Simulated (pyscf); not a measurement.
Structures and frequencies: ωB97X-D3(BJ)/def2-SVP in PySCF. Correlated levels are frozen-core, on RHF or UHF. ΔMP2 is the change of the MP2 total energy from the triple- to the quadruple-zeta basis.

Problem. For the elementary gas-phase step HO–SiH₂–O–SiH₃ -> silanone (O=SiH₂) + silanol (HO–SiH₃) (singlet surface; O–Si, H–Si broken, H–Si formed), what barrier and reaction energy does CCSD(T)/def2-TZVPP + ΔMP2(QZVPP) give, measured from the reactant's lowest minimum found?

Solution. ΔE‡ = 266.3 kJ/mol, ΔE = +317.2 kJ/mol. Zero-point energy shifts the barrier by +0.7 kJ/mol. It is an elimination, with an imaginary mode of 180i cm⁻¹. On the product side the descent ends in a bound adduct, 71.6 kJ/mol under the separated species and 0.9 kJ/mol under the saddle at ωB97X-D3(BJ)/def2-TZVP. At CCSD(T) the saddle lies under the separated products, which points to a path from their complex (located at ωB97X-D3(BJ) alone), and parting the products costs more than the saddle. At the saddle there is also a short Si–Si contact that neither side keeps. This saddle is not the lowest between these sides: a path on which hydrogen passes from one oxygen to the other, instead of between the silicons, has a lower one at ωB97X-D3(BJ)/def2-SVP. The CCSD(T) − MP2 part came from the unnamed code, without density fitting, on the same reference.
